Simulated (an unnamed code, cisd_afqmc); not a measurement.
Species: Se2, charge 0, triplet. Se2 (SMILES [Se]=[Se], triplet).
B3LYP-D3(BJ)/def2-TZVP minimum from the unnamed code:
```
Se
Se 1 2.1882
```
Charge 0, spin multiplicity 3.

Atomisation energy term by term, kcal/mol (programs: unnamed code, cisd_afqmc). Radicals and triplets start from unrestricted determinants; spin-orbit coupling is neglected. Cores are frozen in correlated methods (noble-gas shells, and filled d and f shells in the p block). No relativity. AFQMC/CISD: phaseless, guided by CISD from CCSD amplitudes; bars are statistical, one sigma. Outlying blocks are dropped, and bars are widened where a walk drifts. Over all cases where full CI ran beside it in this data, AFQMC minus full CI had a median of +0.1 mEh and passed +0.4 mEh in a tenth of the cases. CBS(X,Y): correlation extrapolated as X^-3, Hartree-Fock from the larger set (Q,5: extrapolated as (X+1)exp(-9√X)). A bracket is a step between two methods taken in the basis named. The UHF reference of Se2 ([Se]=[Se], triplet) is spin-contaminated (<S^2> up to 0.05 over the pure value in the sets run). The determinant of Se2 ([Se]=[Se], triplet) is a saddle point of the SCF energy; a lower one exists, which strains HF and MP2.

```csv
term,basis,kcal/mol
Hartree-Fock,"CBS(cc-pVQZ,cc-pV5Z)",32.25
CCSD correlation,"CBS(cc-pVQZ,cc-pV5Z)",43.21
(T),"CBS(cc-pVQZ,cc-pV5Z)",6.95
CCSDT(Q) - CCSD(T),cc-pVQZ,0.64
CCSDTQ - CCSDT(Q),cc-pVDZ,-0.03
minus zero-point energy,"B3LYP-D3(BJ)/def2-TZVP, harmonic",-0.55
sum: D0,,82.5
```

The step beyond CCSD(T) by other levels: CCSDTQ in cc-pVDZ 0.71; AFQMC/CISD in cc-pVDZ -0.07 ± 0.26; CCSDT(Q) in cc-pVDZ 0.74; CCSDT(Q) in cc-pVTZ 0.63 kcal/mol.
